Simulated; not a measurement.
Born–Oppenheimer molecular dynamics of BClFH5N2 (10 atoms, charge 0, multiplicity 1). It starts at the highest image of a converged band. Of that band: The profile has 2 maxima (images 4, 8) with wells between them (image 7): this band takes more than one step, which may be the mechanism or a detour left from its start path. A vibrational analysis at the climbing image gives one clearly imaginary mode, 253i cm⁻¹: a first-order saddle point.

Method: RKS PBE0/6-31G*.

- ensemble: NVE (velocity Verlet)
- time step: 0.5 fs
- steps asked: 200
- starting velocities drawn for: 300 K
- seed: 8663

Frames 2.5 fs apart, positions in Å.

Velocities at 45 fs (Å/ps):

```
B 5.33 -6.29 -1.58
N 0.06 -9.11 2.85
H 1.37 -8.14 -1.85
H -8.49 -8.38 -0.36
N 0.75 -3.05 -0.69
H -7.63 -12.25 -10.73
H 3.42 -11.58 1.72
F -1.05 0.72 0.14
Cl -1.02 7.17 0.03
H -1.41 11.03 -5.70
```

```xyz
10
Properties=species:S:1:pos:R:3 time_fs=45 energy_less_start_eV=0.056 T=247
B 0.042 -0.137 0.166
N 0.021 -0.072 1.618
H -0.845 -0.260 2.119
H 0.916 -0.347 2.006
N 1.252 -0.131 -0.568
H 2.136 -0.352 -0.139
H 1.155 -0.311 -1.557
F -1.138 0.019 -0.432
Cl 0.035 2.736 0.771
H 0.045 1.517 1.512
10
Properties=species:S:1:pos:R:3 time_fs=47.5 energy_less_start_eV=-0.037 T=336
B 0.054 -0.151 0.162
N 0.022 -0.094 1.623
H -0.829 -0.288 2.118
H 0.887 -0.375 2.032
N 1.252 -0.140 -0.569
H 2.128 -0.385 -0.170
H 1.175 -0.335 -1.554
F -1.140 0.020 -0.432
Cl 0.032 2.754 0.772
H 0.042 1.568 1.475
10
Properties=species:S:1:pos:R:3 time_fs=50 energy_less_start_eV=-0.104 T=401
B 0.063 -0.162 0.160
N 0.025 -0.116 1.623
H -0.815 -0.333 2.131
H 0.863 -0.418 2.110
N 1.248 -0.151 -0.571
H 2.150 -0.421 -0.194
H 1.207 -0.348 -1.560
F -1.142 0.019 -0.432
Cl 0.029 2.772 0.774
H 0.039 1.646 1.413
10
Properties=species:S:1:pos:R:3 time_fs=52.5 energy_less_start_eV=-0.055 T=354
B 0.064 -0.171 0.163
N 0.032 -0.138 1.621
H -0.812 -0.383 2.139
H 0.825 -0.459 2.194
N 1.246 -0.166 -0.575
H 2.156 -0.449 -0.211
H 1.235 -0.346 -1.571
F -1.141 0.018 -0.433
Cl 0.027 2.793 0.775
H 0.037 1.682 1.371
10
Properties=species:S:1:pos:R:3 time_fs=55 energy_less_start_eV=-0.121 T=417
B 0.059 -0.178 0.170
N 0.041 -0.164 1.621
H -0.811 -0.421 2.114
H 0.773 -0.481 2.240
N 1.249 -0.184 -0.581
H 2.136 -0.462 -0.216
H 1.244 -0.325 -1.580
F -1.139 0.015 -0.434
Cl 0.024 2.817 0.775
H 0.036 1.641 1.374
10
Properties=species:S:1:pos:R:3 time_fs=57.5 energy_less_start_eV=-0.112 T=409
B 0.052 -0.184 0.176
N 0.048 -0.191 1.624
H -0.826 -0.440 2.056
H 0.755 -0.497 2.255
N 1.250 -0.204 -0.588
H 2.130 -0.475 -0.195
H 1.235 -0.288 -1.591
F -1.134 0.011 -0.434
Cl 0.022 2.841 0.775
H 0.036 1.594 1.384
10
Properties=species:S:1:pos:R:3 time_fs=60 energy_less_start_eV=-0.126 T=422
B 0.049 -0.191 0.180
N 0.051 -0.217 1.627
H -0.868 -0.449 1.991
H 0.791 -0.517 2.257
N 1.249 -0.227 -0.594
H 2.138 -0.487 -0.165
H 1.218 -0.241 -1.604
F -1.129 0.005 -0.433
Cl 0.019 2.865 0.777
H 0.036 1.607 1.370
10
Properties=species:S:1:pos:R:3 time_fs=62.5 energy_less_start_eV=-0.157 T=451
B 0.053 -0.198 0.179
N 0.051 -0.243 1.629
H -0.901 -0.449 1.941
H 0.824 -0.533 2.231
N 1.246 -0.250 -0.596
H 2.125 -0.489 -0.160
H 1.209 -0.190 -1.606
F -1.123 -0.001 -0.431
Cl 0.017 2.886 0.779
H 0.036 1.685 1.331
10
Properties=species:S:1:pos:R:3 time_fs=65 energy_less_start_eV=-0.111 T=409
B 0.064 -0.206 0.177
N 0.048 -0.268 1.628
H -0.897 -0.449 1.924
H 0.826 -0.548 2.186
N 1.238 -0.275 -0.596
H 2.114 -0.485 -0.180
H 1.214 -0.139 -1.593
F -1.117 -0.007 -0.429
Cl 0.014 2.909 0.782
H 0.038 1.768 1.295
10
Properties=species:S:1:pos:R:3 time_fs=67.5 energy_less_start_eV=-0.202 T=495
B 0.078 -0.215 0.176
N 0.043 -0.290 1.619
H -0.881 -0.461 1.960
H 0.828 -0.580 2.163
N 1.228 -0.300 -0.596
H 2.139 -0.483 -0.203
H 1.231 -0.090 -1.578
F -1.111 -0.014 -0.427
Cl 0.012 2.933 0.784
H 0.042 1.766 1.302
10
Properties=species:S:1:pos:R:3 time_fs=70 energy_less_start_eV=-0.198 T=492
B 0.089 -0.225 0.178
N 0.036 -0.309 1.604
H -0.872 -0.484 2.036
H 0.831 -0.624 2.165
N 1.220 -0.325 -0.596
H 2.163 -0.477 -0.233
H 1.246 -0.041 -1.567
F -1.105 -0.021 -0.424
Cl 0.009 2.960 0.786
H 0.046 1.718 1.335
10
Properties=species:S:1:pos:R:3 time_fs=72.5 energy_less_start_eV=-0.127 T=423
B 0.091 -0.237 0.181
N 0.031 -0.328 1.591
H -0.837 -0.506 2.105
H 0.808 -0.659 2.154
N 1.220 -0.351 -0.599
H 2.156 -0.465 -0.265
H 1.245 0.003 -1.546
F -1.099 -0.028 -0.422
Cl 0.007 2.985 0.788
H 0.049 1.720 1.348
```

Of the whole run (100 fs, mean temperature of the second half 411 K): The conserved energy stayed within 0.12 meV per atom of its start (net change -0.045 meV per atom), so the integration is sound. The kinetic energy rose, since the run started high on the potential surface and went downhill. It ends in pieces (BFH4N2 + ClH), so much of that is their flight and rotation, not heat. A run of 0.1 ps of so small a system gives no equilibrium averages. The orbitals stay closed-shell, which can raise the energy where a bond breaks towards radicals; this wasn't checked here.

The run took 7.1 min on 2 threads of Intel(R) Xeon(R) Platinum 8488C (Sapphire Rapids), on a shared host, peak memory 0.2 GiB.
